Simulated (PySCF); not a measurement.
Spectra and structures to be paired. Method used: TDDFT PBE0/def2-SVPD, vertical, gas phase, core orbitals frozen in the response, def2 core potentials past Kr (PySCF 2.14.0, density-fitted response routines). Geometries: PBE0-D3(BJ)/def2-SVP; one conformer of each isolated species. Triplets are in the Tamm–Dancoff approximation. Atoms past krypton carry core potentials; spin–orbit coupling is left out.

A. `[N]#[Mo]([OH])([OH])[OH]`
B. `B[C@H](C)CC=C`
C. `[C@@H]12[C@@H](CCC2)CCCC1`
D. `B/C=C(\C)CC`
E. `[CH3][In]1([CH3])[O]C=CC=[O]->1`

Lowest singlet levels (six at most, fewer where fewer were computed) with oscillator strengths:

1. 157 nm (f 0.004); 155 nm (f 0.004); 151 nm (f 0.008); 150 nm (f 0.006); 149 nm (f 0.012); 148 nm (f 0.002); T1 7.74 eV
2. 242 nm (f 0.009); 235 nm (f 0.386); 230 nm (f 0.005); 187 nm (f 0.005); 176 nm (f 0.001); 174 nm (f 0.011)
3. 249 nm (f 0.006); 220 nm (f 0.009); 213 nm (f 0.001); 175 nm (f 0.021); 174 nm (f 0.060); 173 nm (f 0.011)
4. 290 nm (f 0.001); 277 nm (f 0.073); 238 nm (f 0.000); 236 nm (f 0.096); 213 nm (f 0.037); 198 nm (f 0.000); T1 2.95 eV
5. 241 nm (f 0.001 summed over 2 states); 232 nm (f 0.000); 220 nm (f 0.002 summed over 2 states); 213 nm (f 0.014); 195 nm (f 0.011 summed over 2 states); 191 nm (f 0.010 summed over 2 states); T1 4.56 eV

Task: Match each spectrum to its molecule.

Result: 1 = C, 2 = D, 3 = B, 4 = E, 5 = A.
- A: S1 at 5.15 eV, HOMO→LUMO/LUMO+1 (≥96%); for S1 the Löwdin share of molybdenum is 20% in HOMO and 60% in LUMO; HOMO -8.69 and LUMO -1.62 eV; point group C3v, 1 of its 10 listed states under f = 0.0005.
- B: S1 at 4.97 eV, HOMO→LUMO (92%); Löwdin shares by element: HOMO carbon 82% or more (atoms not listed hold the other 18%); LUMO boron 51%, hydrogen 20% or more, carbon 13% or more (atoms not listed hold the other 16%); HOMO -7.36 and LUMO -1.28 eV.
- C: S1 at 7.90 eV, HOMO→LUMO (97%); Löwdin shares by element: HOMO carbon 54% or more (atoms not listed hold the other 46%); LUMO carbon 24% or more (atoms not listed hold the other 76%); HOMO -8.09 and LUMO 0.85 eV; point group C2.
- D: S1 at 5.13 eV, HOMO-1→LUMO (96%); Löwdin shares by element: HOMO carbon 72% or more, boron 10% (atoms not listed hold the other 18%); LUMO carbon 40% or more, boron 35%, hydrogen 6% or more (atoms not listed hold the other 19%); HOMO -7.59 and LUMO -1.80 eV.
- E: S1 at 4.27 eV, HOMO-2→LUMO (99%); Löwdin shares by element: HOMO carbon 36% or more, oxygen 29% (atoms not listed hold the other 34%); LUMO carbon 50% or more, oxygen 33% (atoms not listed hold the other 17%); HOMO -6.84 and LUMO -1.64 eV; point group C2, 2 of its 6 listed states under f = 0.0005.
A and D have S1 within 0.03 eV of each other; their strongest listed levels stand at 5.82 eV (f 0.014) and 5.27 eV (f 0.386).

A slash joins orbitals within 0.01 eV of each other, whose weights are summed (≥ marks a lower bound).

Run times: 5 timed runs behind this (TDDFT PBE0/def2-SVPD; inputs of 8 to 25 atoms) took 44 s to 8.3 min of wall time each (median 80 s), on one thread of Arm Neoverse V2 (where recorded). Some hosts were shared with other jobs.
